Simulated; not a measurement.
**Nudged elastic band run: FGeH7Si**

Input file:

```yaml
crystal:
  periodic: [false, false, false]
  atoms:
    - { symbol: Ge, position_ang: [0.543754, -0.041568, -0.249422] }
    - { symbol: F, position_ang: [0.881171, -0.004192, 1.482305] }
    - { symbol: H, position_ang: [1.917334, 0.105116, -0.950093] }
    - { symbol: H, position_ang: [-0.389287, 1.15917, -0.554652] }
    - { symbol: H, position_ang: [-0.125999, -1.405545, -0.550124] }
    - { symbol: Si, position_ang: [-3.063009, 0.037799, 1.40458] }
    - { symbol: H, position_ang: [-3.133559, -0.850117, 0.192319] }
    - { symbol: H, position_ang: [-4.026802, -0.46004, 2.445263] }
    - { symbol: H, position_ang: [-3.423543, 1.441498, 1.004285] }
    - { symbol: H, position_ang: [-1.665659, 0.01788, 1.95714] }
basis:
  gaussian: { orbitals: def2-SVP }
hamiltonian:
  xc: pbe
  dispersion: d4
neb:
  order_check: false
  images: 5
  f_tol: 0.05
  max_iterations: 60
  final_atoms:
    - { symbol: Ge, position_ang: [-0.39762694, -0.08492987, -0.491323] }
    - { symbol: F, position_ang: [-0.14508947, 0.01496335, 2.65853794] }
    - { symbol: H, position_ang: [0.66212691, 0.94994787, -0.05316413] }
    - { symbol: H, position_ang: [-0.64346613, 0.06090579, -2.01840763] }
    - { symbol: H, position_ang: [0.13672783, -1.51542405, -0.22619886] }
    - { symbol: Si, position_ang: [-2.44677316, 0.24266792, 0.70154438] }
    - { symbol: H, position_ang: [-3.65368406, -0.06093757, -0.14369539] }
    - { symbol: H, position_ang: [-2.50457966, -0.72696891, 1.86909712] }
    - { symbol: H, position_ang: [-2.56826787, 1.63247028, 1.25597879] }
    - { symbol: H, position_ang: [-0.92496643, -0.51269381, 2.62923178] }
  initial_path:
    images:
      - { positions_ang: [[0.543754, -0.041568, -0.249422], [0.881171, -0.004192, 1.482305], [1.917334, 0.105116, -0.950093], [-0.389287, 1.15917, -0.554652], [-0.125999, -1.405545, -0.550124], [-3.063009, 0.037799, 1.40458], [-3.133559, -0.850117, 0.192319], [-4.026802, -0.46004, 2.445263], [-3.423543, 1.441498, 1.004285], [-1.665659, 0.01788, 1.95714]] }
      - { positions_ang: [[0.3615646, -0.02669235, -0.16816282], [0.58955823, 0.00182226, 1.66297208], [1.763698, 0.07265817, -0.80954773], [-0.50671838, 1.19323691, -0.54484057], [-0.32688774, -1.35975029, -0.53735871], [-2.86728881, 0.02348174, 1.2125742], [-3.17667405, -0.87465245, 0.13190346], [-3.52404679, -0.45232788, 2.37103668], [-3.29289381, 1.40785458, 0.90929332], [-1.50591025, 0.0143703, 1.95373109]] }
      - { positions_ang: [[0.17937521, -0.0118167, -0.08690364], [0.29794547, 0.00783653, 1.84363916], [1.610062, 0.04020034, -0.66900246], [-0.62414976, 1.22730382, -0.53502914], [-0.52777649, -1.31395557, -0.52459343], [-2.67156863, 0.00916449, 1.02056839], [-3.21978911, -0.8991879, 0.07148792], [-3.02129158, -0.44461576, 2.29681037], [-3.16224462, 1.37421116, 0.81430164], [-1.34616149, 0.01086061, 1.95032217]] }
      - { positions_ang: [[-0.00281419, 0.00305896, -0.00564446], [0.0063327, 0.01385079, 2.02430624], [1.456426, 0.0077425, -0.52845718], [-0.74158114, 1.26137073, -0.52521771], [-0.72866523, -1.26816086, -0.51182814], [-2.47584844, -0.00515277, 0.82856259], [-3.26290416, -0.92372335, 0.01107238], [-2.51853637, -0.43690364, 2.22258405], [-3.03159542, 1.34056774, 0.71930997], [-1.18641274, 0.00735091, 1.94691326]] }
      - { positions_ang: [[-0.13441844, -0.02627065, -0.16753731], [-0.04414136, 0.01422164, 2.23571681], [1.19165963, 0.32181096, -0.37002616], [-0.70887614, 0.86121575, -1.02294768], [-0.44020088, -1.35058192, -0.41661838], [-2.46615668, 0.07745412, 0.78622319], [-3.39316413, -0.63612809, -0.04051688], [-2.51388413, -0.53359206, 2.10475507], [-2.87715291, 1.43786858, 0.89819958], [-1.09926397, -0.16599733, 2.17435277]] }
      - { positions_ang: [[-0.26602269, -0.05560026, -0.32943015], [-0.09461542, 0.0145925, 2.44712737], [0.92689327, 0.63587942, -0.21159515], [-0.67617113, 0.46106077, -1.52067766], [-0.15173653, -1.43300299, -0.32140862], [-2.45646492, 0.16006102, 0.74388378], [-3.5234241, -0.34853283, -0.09210614], [-2.5092319, -0.63028049, 1.98692609], [-2.72271039, 1.53516943, 1.07708918], [-1.0121152, -0.33934557, 2.40179227]] }
      - { positions_ang: [[-0.39762694, -0.08492987, -0.491323], [-0.14508947, 0.01496335, 2.65853794], [0.66212691, 0.94994787, -0.05316413], [-0.64346613, 0.06090579, -2.01840763], [0.13672783, -1.51542405, -0.22619886], [-2.44677316, 0.24266792, 0.70154438], [-3.65368406, -0.06093757, -0.14369539], [-2.50457966, -0.72696891, 1.86909712], [-2.56826787, 1.63247028, 1.25597879], [-0.92496643, -0.51269381, 2.62923178]] }
```

Command:

```bash
$ dft run input.yaml --threads 2 --pin off --max-ram 3072MiB --backend cpu --events-out ev --progress --plain --runs-dir out
```

Output, in part (warnings, iteration lines, the closing report on the highest movable image, with atoms numbered from 0):

```
NEB end point (image 0): max|allowed force component| = 2.548e-2 eV/Å (the criterion of neb.relax_end_points is 1.000e-2)
NEB end point (image 6): max|allowed force component| = 2.870e-2 eV/Å (the criterion of neb.relax_end_points is 1.000e-2)
NEB iter   1: max|band force component| = 3.896e0 eV/Å  barrier→ = 3.6544 eV  barrier← = 3.3879 eV  Δτ_max = 0.2000 Å  (175 SCF iters)
NEB iter   2: max|band force component| = 2.382e0 eV/Å  barrier→ = 2.9433 eV  barrier← = 2.6769 eV  Δτ_max = 0.1970 Å  (147 SCF iters)
NEB iter   3: max|band force component| = 2.042e0 eV/Å  barrier→ = 2.2531 eV  barrier← = 1.9866 eV  Δτ_max = 0.1994 Å  (140 SCF iters)
NEB iter   4: max|band force component| = 9.046e-1 eV/Å  barrier→ = 1.4973 eV  barrier← = 1.2309 eV  Δτ_max = 0.2000 Å  (136 SCF iters)
NEB iter   5: max|band force component| = 3.951e0 eV/Å  barrier→ = 1.7320 eV  barrier← = 1.4656 eV  Δτ_max = 0.1011 Å  (143 SCF iters)
NEB iter   6: max|band force component| = 9.658e-1 eV/Å  barrier→ = 1.6808 eV  barrier← = 1.4144 eV  CI = image 2  Δτ_max = 0.2000 Å  (135 SCF iters)
NEB iter   7: max|band force component| = 7.146e-1 eV/Å  barrier→ = 1.9831 eV  barrier← = 1.7167 eV  CI = image 2  Δτ_max = 0.0994 Å  (138 SCF iters)
NEB iter   8: max|band force component| = 5.019e-1 eV/Å  barrier→ = 1.9346 eV  barrier← = 1.6681 eV  CI = image 2  Δτ_max = 0.0999 Å  (141 SCF iters)
NEB iter   9: max|band force component| = 3.914e-1 eV/Å  barrier→ = 1.9121 eV  barrier← = 1.6457 eV  CI = image 2  Δτ_max = 0.0998 Å  (134 SCF iters)
NEB iter  10: max|band force component| = 2.845e-1 eV/Å  barrier→ = 1.8948 eV  barrier← = 1.6284 eV  CI = image 2  Δτ_max = 0.0999 Å  (135 SCF iters)
NEB iter  11: max|band force component| = 2.331e-1 eV/Å  barrier→ = 1.8810 eV  barrier← = 1.6146 eV  CI = image 2  Δτ_max = 0.0995 Å  (135 SCF iters)
NEB iter  12: max|band force component| = 1.793e-1 eV/Å  barrier→ = 1.8765 eV  barrier← = 1.6101 eV  CI = image 2  Δτ_max = 0.0687 Å  (133 SCF iters)
NEB iter  13: max|band force component| = 1.053e-1 eV/Å  barrier→ = 1.8747 eV  barrier← = 1.6083 eV  CI = image 2  Δτ_max = 0.0478 Å  (135 SCF iters)
NEB iter  14: max|band force component| = 3.576e-2 eV/Å  barrier→ = 1.8738 eV  barrier← = 1.6074 eV  CI = image 2  Δτ_max = 0.0000 Å  (264 SCF iters)
Total energy: -67197.37249573 eV, -2469.4578912031 hartree
Atom 0 at    -0.105892    -0.050105    -0.136225 Å, force     0.025102    -0.000259     0.015769 eV/Å
Atom 1 at     0.291475    -0.201980     1.907954 Å, force     0.005402    -0.007691     0.002953 eV/Å
Atom 2 at     1.364898     0.434501    -0.217761 Å, force    -0.002620     0.000404    -0.002325 eV/Å
Atom 3 at    -0.947955     0.941976    -0.996906 Å, force    -0.025244     0.024505    -0.018344 eV/Å
Atom 4 at    -0.275263    -1.514512    -0.589359 Å, force     0.004110    -0.015444    -0.000153 eV/Å
Atom 5 at    -2.591337     0.092249     1.136749 Å, force    -0.003380     0.001824    -0.026049 eV/Å
Atom 6 at    -3.150693    -0.651419    -0.050172 Å, force     0.004473     0.005390     0.016382 eV/Å
Atom 7 at    -3.248119    -0.472099     2.376745 Å, force     0.005374     0.007436     0.000972 eV/Å
Atom 8 at    -2.967106     1.545346     1.010520 Å, force     0.002588    -0.009177     0.001382 eV/Å
Atom 9 at    -0.855608    -0.123956     1.740057 Å, force    -0.015805    -0.006988     0.009412 eV/Å
Dipole moment:     0.039583    -0.005229    -0.248056 e Å
```

The forces met the threshold. Neighbouring images differ by up to 1.6 eV, so the band resolves the path poorly. A vibrational analysis at the climbing image gives one clearly imaginary mode, 876i cm⁻¹: a first-order saddle point. The orbitals stay closed-shell, which can raise the energy where a bond breaks towards radicals; this wasn't checked here.

Final band (atoms are numbered from 1 in the order of the input):

```csv
image,path coordinate (Å),energy (kJ/mol),Ge1–F2 (Å),Si6–H10 (Å),Ge1–Si6 (Å)
0,0.00,0.0,1.76,1.50,3.97
1,1.13,23.9,1.78,1.50,3.40
2,2.26,180.8,2.09,1.85,2.80
3,3.09,96.1,2.62,2.20,2.51
4,3.91,45.4,3.00,2.46,2.41
5,4.74,28.3,3.16,2.59,2.39
6,5.57,25.7,3.16,2.57,2.39
```

Time of the run: 100 s on 2 threads of Arm Neoverse V2 (shared host), peak memory 0.14 GiB.
